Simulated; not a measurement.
**A geometry optimisation of CH7AlBO+ with r2SCAN-D4/def2-SVP**

The starting geometry of this gas-phase singlet was optimised with GFN2-xTB.

```json
{"atom": "C", "x (Å)": "-0.3766", "y (Å)": "1.9458", "z (Å)": "0.4389"}
{"atom": "Al", "x (Å)": "-1.4600", "y (Å)": "0.5249", "z (Å)": "1.2299"}
{"atom": "B", "x (Å)": "-2.0997", "y (Å)": "-2.1814", "z (Å)": "0.2391"}
{"atom": "O", "x (Å)": "-1.4813", "y (Å)": "-0.9596", "z (Å)": "0.0760"}
{"atom": "H", "x (Å)": "-2.0044", "y (Å)": "-2.9887", "z (Å)": "-0.6001"}
{"atom": "H", "x (Å)": "-2.6954", "y (Å)": "-2.3322", "z (Å)": "1.2350"}
{"atom": "H", "x (Å)": "-0.9966", "y (Å)": "-0.8708", "z (Å)": "-0.7588"}
{"atom": "H", "x (Å)": "-2.3317", "y (Å)": "0.0063", "z (Å)": "2.3610"}
{"atom": "H", "x (Å)": "-0.8357", "y (Å)": "2.3698", "z (Å)": "-0.4656"}
{"atom": "H", "x (Å)": "-0.2392", "y (Å)": "2.7766", "z (Å)": "1.1402"}
{"atom": "H", "x (Å)": "0.6274", "y (Å)": "1.5986", "z (Å)": "0.1536"}
```

Where would you expect an optimisation with r2SCAN-D4/def2-SVP to take it?

It keeps its bonds.

The energy falls by 0.12 eV over 16 steps:

```tsv
step	E − E(last) (eV)
1	0.117
3	0.001
4	0.000
6	0.000
8	0.000
9	0.000
11	0.000
13	0.000
14	0.000
16	0.000
```

Final geometry (Å):

```
atom    x (Å)    y (Å)    z (Å)
   C  -0.3872   1.9281   0.4467
  Al  -1.4308   0.5480   1.2605
   B  -2.1216  -2.2101   0.2137
   O  -1.4730  -0.9569   0.0465
   H  -2.0046  -2.9913  -0.6821
   H  -2.7138  -2.3341   1.2434
   H  -0.9935  -0.8724  -0.8008
   H  -2.2759   0.0922   2.4885
   H  -0.8161   2.2674  -0.5128
   H  -0.3263   2.8126   1.1021
   H   0.6494   1.6059   0.2436
```

Frequencies at the end are all real (lowest 51 cm⁻¹). Run with an electronic-structure code, 34 s on 2 threads of Arm Neoverse V1, with other jobs on the host.
